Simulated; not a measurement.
Species: Cf XLIII. Configuration: [Ar] 3d10 4s2 4p5 4d10 4f10 5f1 (not the ground configuration). Calculated with a radial shooting solver on a logarithmic mesh with Libxc functionals: Dirac Kohn-Sham, SOGGA, spin-unpolarised, spherical densities, point nucleus; open shells are shared between the two j in proportion to 2j + 1.

Unscreened Slater integrals over Kohn-Sham orbitals (eV). Large and small components are both included. Empty in this configuration: 5s1/2.

| integral | value |
|---|---|
| F0(5f7/2,5f7/2) | 41.059 |
| F2(5f7/2,5f7/2) | 21.051 |
| F4(5f7/2,5f7/2) | 14.458 |
| F6(5f7/2,5f7/2) | 11.000 |
| F0(5f7/2,5f5/2) | 41.226 |
| F2(5f7/2,5f5/2) | 21.122 |
| F4(5f7/2,5f5/2) | 14.504 |
| G2(5f7/2,5f5/2) | 21.036 |
| G4(5f7/2,5f5/2) | 14.453 |
| G6(5f7/2,5f5/2) | 10.996 |
| F0(5f7/2,4f7/2) | 51.331 |
| F2(5f7/2,4f7/2) | 17.120 |
| F4(5f7/2,4f7/2) | 8.9382 |
| F6(5f7/2,4f7/2) | 5.8674 |
| G0(5f7/2,4f7/2) | 4.8490 |
| G2(5f7/2,4f7/2) | 6.7580 |
| G4(5f7/2,4f7/2) | 5.5248 |
| G6(5f7/2,4f7/2) | 4.4180 |
| F0(5f7/2,4f5/2) | 51.497 |
| F2(5f7/2,4f5/2) | 17.022 |
| F4(5f7/2,4f5/2) | 8.8778 |
| G2(5f7/2,4f5/2) | 6.6902 |
| G4(5f7/2,4f5/2) | 5.4491 |
| G6(5f7/2,4f5/2) | 4.3517 |
| F0(5f7/2,5s1/2) | 43.698 |
| G3(5f7/2,5s1/2) | 16.691 |
| F0(5f5/2,5f5/2) | 41.396 |
| F2(5f5/2,5f5/2) | 21.200 |
| F4(5f5/2,5f5/2) | 14.557 |
| F0(5f5/2,4f7/2) | 51.658 |
| F2(5f5/2,4f7/2) | 17.268 |
| F4(5f5/2,4f7/2) | 9.0093 |
| G2(5f5/2,4f7/2) | 6.6687 |
| G4(5f5/2,4f7/2) | 5.4731 |
| G6(5f5/2,4f7/2) | 4.3820 |
| F0(5f5/2,4f5/2) | 51.828 |
| F2(5f5/2,4f5/2) | 17.169 |
| F4(5f5/2,4f5/2) | 8.9466 |
| G0(5f5/2,4f5/2) | 4.9233 |
| G2(5f5/2,4f5/2) | 6.8045 |
| G4(5f5/2,4f5/2) | 5.5460 |
| F0(5f5/2,5s1/2) | 43.914 |
| G3(5f5/2,5s1/2) | 16.916 |
| F0(4f7/2,4f7/2) | 84.645 |
| F2(4f7/2,4f7/2) | 45.048 |
| F4(4f7/2,4f7/2) | 29.451 |
| F6(4f7/2,4f7/2) | 21.565 |
| F0(4f7/2,4f5/2) | 85.243 |
| F2(4f7/2,4f5/2) | 45.267 |
| F4(4f7/2,4f5/2) | 29.571 |
| G2(4f7/2,4f5/2) | 44.705 |
| G4(4f7/2,4f5/2) | 29.220 |
| G6(4f7/2,4f5/2) | 21.394 |
| F0(4f7/2,5s1/2) | 56.572 |
| G3(4f7/2,5s1/2) | 6.3068 |
| F0(4f5/2,4f5/2) | 85.860 |
| F2(4f5/2,4f5/2) | 45.510 |
| F4(4f5/2,4f5/2) | 29.710 |
| F0(4f5/2,5s1/2) | 56.746 |
| G3(4f5/2,5s1/2) | 6.1851 |
| F0(5s1/2,5s1/2) | 47.320 |

Cost: the run behind this took 0.17 s of wall time on one thread (processor not recorded).
